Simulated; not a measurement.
All-electron atom: Th2+ in [Rn] 5f1 6d1.

Method: scalar-relativistic Kohn-Sham, LDA (Slater exchange, VWN5 correlation), spin-polarised, spherical densities, point nucleus; open shells are filled with parallel spins first (spin-orbit coupling, left out, can overturn this in heavy ions); hard spherical wall at 5 bohr; computed with a radial shooting solver on a logarithmic mesh with Libxc functionals.

Energy parts (eV):
total: -719294.20
kinetic: 839202.35
electron-nucleus: -1814513.98
Hartree: 267995.94
exchange-correlation: -11978.51

Orbitals (lengths in bohr, moments of r in powers of bohr; r(max) is where P^2 peaks):
| orbital | occ. | eigenvalue (eV) | <r^2> | <r^4> | r(max) |
|---|---|---|---|---|---|
| 1s down | 1 | -109989.2 | 0.0002782 | 2.197e-07 | 0.008444 |
| 1s up | 1 | -109989.2 | 0.0002782 | 2.197e-07 | 0.008444 |
| 2s up | 1 | -20402.93 | 0.004171 | 0.00003043 | 0.04994 |
| 2s down | 1 | -20402.91 | 0.004171 | 0.00003043 | 0.04994 |
| 2p up | 3 | -17073.59 | 0.003691 | 0.00002717 | 0.04244 |
| 2p down | 3 | -17073.57 | 0.003691 | 0.00002717 | 0.04244 |
| 3s up | 1 | -5118.574 | 0.02673 | 0.001077 | 0.1412 |
| 3s down | 1 | -5118.499 | 0.02673 | 0.001077 | 0.1412 |
| 3p up | 3 | -4189.608 | 0.02845 | 0.001266 | 0.1435 |
| 3p down | 3 | -4189.532 | 0.02845 | 0.001266 | 0.1435 |
| 3d up | 5 | -3357.395 | 0.02365 | 0.0009749 | 0.1171 |
| 3d down | 5 | -3357.328 | 0.02365 | 0.0009749 | 0.1171 |
| 4s up | 1 | -1291.499 | 0.1242 | 0.02210 | 0.3149 |
| 4s down | 1 | -1291.432 | 0.1242 | 0.02210 | 0.3149 |
| 4p up | 3 | -987.8764 | 0.1445 | 0.03049 | 0.3357 |
| 4p down | 3 | -987.8139 | 0.1445 | 0.03048 | 0.3357 |
| 4d up | 5 | -673.6377 | 0.1583 | 0.03872 | 0.3392 |
| 4d down | 5 | -673.5689 | 0.1583 | 0.03871 | 0.3392 |
| 4f up | 7 | -336.9265 | 0.1611 | 0.04693 | 0.2959 |
| 4f down | 7 | -336.8355 | 0.1611 | 0.04689 | 0.2959 |
| 5s up | 1 | -290.7844 | 0.5433 | 0.4151 | 0.6592 |
| 5s down | 1 | -290.4891 | 0.5429 | 0.4144 | 0.6590 |
| 5p up | 3 | -198.1113 | 0.6933 | 0.6895 | 0.7327 |
| 5p down | 3 | -197.7359 | 0.6925 | 0.6877 | 0.7325 |
| 5d up | 5 | -98.8504 | 0.9904 | 1.496 | 0.8360 |
| 5d down | 5 | -98.3688 | 0.9881 | 1.488 | 0.8354 |
| 6s up | 1 | -55.6881 | 2.683 | 10.30 | 1.419 |
| 6s down | 1 | -54.9232 | 2.674 | 10.23 | 1.417 |
| 6p up | 3 | -33.6886 | 4.013 | 23.18 | 1.698 |
| 6p down | 3 | -32.8338 | 3.999 | 23.05 | 1.694 |
| 5f up | 1 | -13.2615 | 3.108 | 18.00 | 1.176 |
| 6d up | 1 | -12.7369 | 7.070 | 66.33 | 2.359 |
| 5f down | 0 | -12.5132 | 3.073 | 17.66 | 1.171 |
| 6d down | 0 | -11.8267 | 7.084 | 66.68 | 2.356 |
| 7s up | 0 | -11.4296 | 9.506 | 111.9 | 3.067 |
| 7s down | 0 | -10.5821 | 9.547 | 112.7 | 3.073 |
| 7p up | 0 | -2.8399 | 10.46 | 137.2 | 3.425 |
| 7p down | 0 | -2.0713 | 10.51 | 138.2 | 3.433 |
| 6f up | 0 | 6.0652 | 10.000 | 130.3 | 3.410 |
| 6f down | 0 | 6.8227 | 10.07 | 131.6 | 3.418 |

The highest occupied level is 6d up at -12.737 eV. The density falls to 0.001 e/bohr^3 at r = 3.98 bohr. The pressure on the wall is 7.10 GPa. Spin moment in Bohr magnetons: 2.

Run time: the run behind this took 0.26 s on one thread (processor not recorded).
